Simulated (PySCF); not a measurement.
# [Gd(HCOO)]2+ at several levels of theory

Computed with PySCF 2.14.0 (density fitting, no spin-orbit coupling) at the geometry relaxed with r2SCAN:

```xyz
5
[Gd(HCOO)]2+ (singlet in the valence; each metal's 4f electrons, 7 of them, lie in its core potential, out of spins and levels)
Gd    0.0000    0.0000   -0.2809
O     1.0900    0.0000    1.5789
O    -1.0900    0.0000    1.5789
C     0.0000    0.0000    2.2656
H     0.0000    0.0000    3.3737
```

```
 level                                                              basis    state  HOMO (eV)  gap (eV)  charge on Gd1 (e)  population of f-type functions on Gd1 (polarisation alone where 4f lies in the core)  dipole about the centre of mass (D)  largest force component (eV/Å)
r2SCAN      Gd lcecp-1-SVP with ECP53, O def2-SVP, C def2-SVP, H def2-SVP  singlet     -18.97      4.95               1.94                                                                                  0.05                                 2.78                            0.02
 B3LYP                                                           the same  singlet     -20.00      5.90               1.92                                                                                  0.05                                 2.75                            0.15
r2SCAN  Gd lcecp-1-TZVP with ECP53, O def2-TZVP, C def2-TZVP, H def2-TZVP  singlet     -18.82      5.01               2.09                                                                                  0.06                                 2.67                            0.57
  PBE0         Gd def2-SVP with ECP28, O def2-SVP, C def2-SVP, H def2-SVP    octet     -20.44      3.55               1.92                                                                                  7.03                                 1.29                            1.64
```

In the lcecp rows the 4f levels are missing from HOMO and gap, and the state counts the valence alone.

HOMO and gap are taken over both spins. Charges are Mulliken's, which hang on the basis. The relaxation used the grid (50, 194), these runs (75, 302) or, all-electron (x2c bases, spin-free X2C Hamiltonian), (99, 590).

A further run in the first row's basis gives HOMO (eV) -23.84, gap (eV) 13.17, charge on Gd1 (e) 2.20, population of f-type functions on Gd1 (polarisation alone where 4f lies in the core) 0.05, dipole about the centre of mass (D) 3.97, largest force component (eV/Å) 1.92. Which level was it?
A. HF
B. TPSSh
C. CAM-B3LYP

A. The others give HOMO -19.35 eV (TPSSh); -21.62 eV (CAM-B3LYP).

In the first row's basis the gap widens with exact exchange: 5.0 eV for r2SCAN (none); 5.3 to 5.9 eV for TPSSh, B3LYP (a fixed share); 8.8 to 13.2 eV for CAM-B3LYP, Hartree–Fock (rising or full at long range).

No frequency check is given that shows the relaxed geometry to be a minimum. An lcecp potential fixes the number of 4f electrons, so in runs with it no electron can move into or out of that shell.

Rows with open f shells in the valence may stand above their lowest state, and their gaps can end on f levels.

Some runs are spin-contaminated.

Timing: 7 timed runs behind this (inputs of 5 atoms) took 1.6 to 27 s of wall time each (median 4.6 s), on 2 threads of Arm Neoverse V1. The hosts were shared with other jobs, which can slow a run.
